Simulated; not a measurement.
A set of 12 reactions (redistribution), with CCSD(T)/CBS values in kJ/mol:

| reaction | ΔE |
| --- | --- |
| `[CH3][Al]([OH])[O][SiH3]` + `BN(C)[SiH2]S` → `[OH][Al]([SH])[O][SiH3]` + `BN(C)[SiH2]C` | -51.1 |
| `F[SiH2][TeH]` + `C[SiH2]N` → `F[SiH3]` + `C[SiH](N)[TeH]` | -10.0 |
| `[NH2][Y]([F])[Cl]` + `[OH][InH2]` → `[OH][Y]([F])[Cl]` + `[NH2][InH2]` | -56.1 |
| `O=C(S)[SeH]` + `[CH3][AlH][CH]=N` → `N=C[SeH]` + `[CH3][AlH][C](=O)S` | -6.3 |
| `B[AsH]C[SiH3]` + `CN([SiH3])[SiH3]` → `BN([SiH3])[SiH3]` + `C[AsH]C[SiH3]` | -155.7 |
| `N[BH][Al]([Cl])[Cl]` + `CC[Se][SiH3]` → `NB[Se][SiH3]` + `C[CH2][Al]([Cl])[Cl]` | -112.8 |
| `C[BH][Al]([OH])[F]` + `N[SiH2]CCl` → `[OH][Al]([F])[CH2]Cl` + `CB[SiH2]N` | -0.3 |
| `C=[C]([AlH2])[SiH2]S` + `BC(N)=[Se]` → `BC(=[Se])[SiH2]S` + `C=[C](N)[AlH2]` | 100.6 |
| `C=C[SiH2]N[SiH3]` + `OCC[SiH2]O` → `C=C[SiH2][SiH2]O` + `OCCN[SiH3]` | 149.5 |
| `COB(C)N` + `FC1[SiH2]S1` → `COB(N)F` + `CC1[SiH2]S1` | -197.9 |
| `CB1OC1C` + `N=C=[Se]` → `CC1BO1` + `CN=C=[Se]` | 68.2 |
| `N#C[SiH3]` + `C#[C][SnH]([CH3])[CH3]` → `C#C[SiH2]C#N` + `[CH3][SnH2][CH3]` | -4.0 |

Gas-phase electronic energies from the program, PBE0-D4/def2-TZVP geometries. CCSD(T)/CBS adds triple-zeta CCSD(T) − MP2 to the extrapolated MP2 energy (def2 sets, frozen cores). This one scheme is used for every species. DFT in def2-TZVPP. B3LYP here is the variant with VWN-RPA as its local correlation; programs differ in this. Elements past krypton have def2 core potentials. For As, In, Se, Sn, Te, Y outer-core shells are correlated without core-valence functions, which leaves a few kJ/mol of doubt a bond. Scalar relativity is left out up to krypton. Each species was taken in one conformer, which may not be the lowest. Close contacts that the SMILES don't draw, and that count in the energies: Cl···Al 2.59 Å in `[OH][Al]([F])[CH2]Cl`; S···Al 2.57 Å in `C=[C]([AlH2])[SiH2]S`; Se···B 2.27 Å in `BC(N)=[Se]`; Se···B 2.31 Å in `BC(=[Se])[SiH2]S`.

**Question.** Give the mean, mean absolute and largest difference (level minus CCSD(T)/CBS, kJ/mol) for: PBE-D4, r2SCAN-D4, ωB97M-V, B2PLYP, PBE, r2SCAN, PBE0, B3LYP, HF/def2-TZVPP, SCS-MP2/def2-TZVPP, HF/def2-QZVPP, MP2/def2-QZVPP, SCS-MP2/def2-QZVPP, CCSD/CBS(def2). (Best estimate.)

**Answer.** The program gave:
```json
{"level": "PBE-D4", "mean": "2.5", "mean absolute": "9.6", "largest": "-25.5"}
{"level": "r2SCAN-D4", "mean": "0.9", "mean absolute": "6.7", "largest": "17.7"}
{"level": "ωB97M-V", "mean": "1.5", "mean absolute": "3.7", "largest": "15.0"}
{"level": "B2PLYP", "mean": "-0.5", "mean absolute": "2.2", "largest": "-5.0"}
{"level": "PBE", "mean": "2.3", "mean absolute": "10.0", "largest": "-27.8"}
{"level": "r2SCAN", "mean": "0.9", "mean absolute": "6.7", "largest": "17.2"}
{"level": "PBE0", "mean": "1.2", "mean absolute": "6.9", "largest": "-19.0"}
{"level": "B3LYP", "mean": "-0.2", "mean absolute": "5.0", "largest": "-12.2"}
{"level": "HF/def2-TZVPP", "mean": "-3.8", "mean absolute": "5.5", "largest": "-20.3"}
{"level": "SCS-MP2/def2-TZVPP", "mean": "-1.2", "mean absolute": "2.9", "largest": "-7.2"}
{"level": "HF/def2-QZVPP", "mean": "-3.9", "mean absolute": "5.7", "largest": "-20.7"}
{"level": "MP2/def2-QZVPP", "mean": "-1.1", "mean absolute": "3.6", "largest": "10.3"}
{"level": "SCS-MP2/def2-QZVPP", "mean": "-1.3", "mean absolute": "3.1", "largest": "-7.2"}
{"level": "CCSD/CBS(def2)", "mean": "-0.7", "mean absolute": "1.2", "largest": "-4.1"}
```

The largest T1 diagnostic in the set is 0.018, for `BC(=[Se])[SiH2]S` (customary mark 0.02).

CCSD(T)/CBS is a level of theory with its own doubt, and the functionals carry their triple-zeta basis error, so these figures describe this set and don't rank the functionals.

Wall-clock times of runs on species here (4 to 15 atoms): PBE-D4/def2-TZVPP single point (48 runs), 0.65 to 7.5 s each on 2 to 4 threads, plus one NVIDIA H100 GPU for one of the runs; r2SCAN-D4/def2-TZVPP single point (48 runs), 1.4 to 18 s each on 2 to 4 threads, plus one NVIDIA H100 GPU for one of the runs; wB97M-V/def2-TZVPP single point (48 runs), 2.7 to 28 s each on 2 to 4 threads, plus one NVIDIA H100 GPU for one of the runs; CCSD(T)/def2-QZVPP single point (4 runs), 5 to 58 s each on 2 to 4 threads, plus one NVIDIA H100 GPU for 2 of the runs; PBE0-D4/def2-TZVP relaxation (48 runs), 2.8 s to 2.7 min each on 2 to 4 threads, plus one NVIDIA H100 GPU for 3 of the runs; PBE0-D4/def2-TZVP vibrational analysis (38 runs), 7.5 s to 3.7 min each on 2 to 4 threads. They ran on various AMD EPYC, Arm Neoverse and Intel Xeon processors (where recorded). Some hosts and some GPUs were shared with other jobs. The program was a development build.
